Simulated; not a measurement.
All-electron atom: Dy V in [Xe] 4f8 (the NIST ground configuration). Method: Dirac Kohn-Sham, PBE, spin-unpolarised, spherical densities, finite nucleus; open shells are shared between the two j in proportion to 2j + 1; Fermi nuclear charge, rms radius 5.2218 fm; computed with a radial shooting solver on a logarithmic mesh with Libxc functionals.

Normalised radial functions P(r) = r R(r) (large component), r in bohr:

```
   r/bohr * 4f7/2 (the largest magnitude, 1.14, reaches the edge; | marks zero)
0.0007593 *
 0.001005 *
 0.001319 *
 0.001745 *
  0.00229 *
  0.00303 *
 0.003977 *
 0.005263 *
 0.006963 *
  0.00914 *
  0.01209 *
  0.01587 *
    0.021 *
  0.02757 *
  0.03648 *
  0.04826 *
  0.06335 |*
  0.08382 |  *
     0.11 |     *
   0.1456 |          *
   0.1911 |                   *
   0.2528 |                               *
   0.3345 |                                            *
   0.4391 |                                                    *
   0.5809 |                                                      *
   0.7625 |                                                *
    1.009 |                                    *
    1.324 |                       *
    1.752 |            *
    2.318 |     *
    3.043 | *
    4.026 *
```

4f7/2: eigenvalue -54.513 eV, 0 radial nodes, <r> = 0.766 bohr, 90 % of the charge inside 1.28 bohr.

The calculation behind this took 0.15 s on one thread (processor not recorded).
